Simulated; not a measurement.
```yaml
crystal:
  periodic: [false, false, false]
  atoms:
    - {symbol: Hf, position_ang: [0.052490, 0.439730, 0.225804]}
    - {symbol: C, position_ang: [-1.384385, -0.515937, 1.790259]}
    - {symbol: C, position_ang: [-0.179572, -1.305373, 1.743749]}
    - {symbol: C, position_ang: [1.189483, -0.857945, 1.790448]}
    - {symbol: C, position_ang: [1.691400, 0.488478, 1.890992]}
    - {symbol: C, position_ang: [0.948694, 1.720343, 1.970192]}
    - {symbol: C, position_ang: [-0.478698, 1.909952, 1.970228]}
    - {symbol: C, position_ang: [-1.517289, 0.914763, 1.891084]}
    - {symbol: H, position_ang: [-2.321921, -1.071729, 1.642031]}
    - {symbol: H, position_ang: [-0.322460, -2.380869, 1.561810]}
    - {symbol: H, position_ang: [1.949398, -1.639228, 1.642092]}
    - {symbol: H, position_ang: [2.782956, 0.596393, 1.810922]}
    - {symbol: H, position_ang: [1.550724, 2.640765, 1.945797]}
    - {symbol: H, position_ang: [-0.819528, 2.955640, 1.945740]}
    - {symbol: H, position_ang: [-2.542790, 1.304009, 1.811113]}
    - {symbol: C, position_ang: [-0.102544, -0.869144, -1.923448]}
    - {symbol: C, position_ang: [-0.282200, -2.360384, -1.958466]}
    - {symbol: C, position_ang: [-1.145603, 0.115585, -1.948791]}
    - {symbol: C, position_ang: [-0.547521, 1.416142, -1.991809]}
    - {symbol: C, position_ang: [0.872319, 1.245166, -1.990166]}
    - {symbol: C, position_ang: [1.144511, -0.160176, -1.946009]}
    - {symbol: H, position_ang: [0.555077, -2.885889, -1.458662]}
    - {symbol: H, position_ang: [-0.323480, -2.726144, -3.007518]}
    - {symbol: H, position_ang: [-1.223066, -2.671467, -1.463455]}
    - {symbol: H, position_ang: [-2.222430, -0.099143, -1.948541]}
    - {symbol: H, position_ang: [-1.083999, 2.373181, -2.027660]}
    - {symbol: H, position_ang: [1.620748, 2.047470, -2.024479]}
    - {symbol: H, position_ang: [2.139674, -0.624189, -1.943248]}
basis:
  gaussian: {orbitals: def2-TZVP}
total_charge: 1
magnetization: {spin_polarized: true, initial_magnetization: 1}
hamiltonian: {xc: pbe0, dispersion: d4}
scf: {omitted_lower_state_checks: [starts]}
output: {orbitals: {seedname: orbitals}}
```

```sh
$ dft run in.yaml --threads 4 --pin off --events-out ev --progress --plain --max-ram 6963MiB
```

Problem. Does this run fit into the memory that it is given?

Solution. No. It has 527 basis functions, and the program plans for 9 GiB where 7 GiB are given.

Cost: the PBE0-D4/def2-TZVP single point behind this (28 atoms in its input) lasted 17 s of wall time on 4 threads of Arm Neoverse V1. The host was shared with other jobs. The program was a development build.
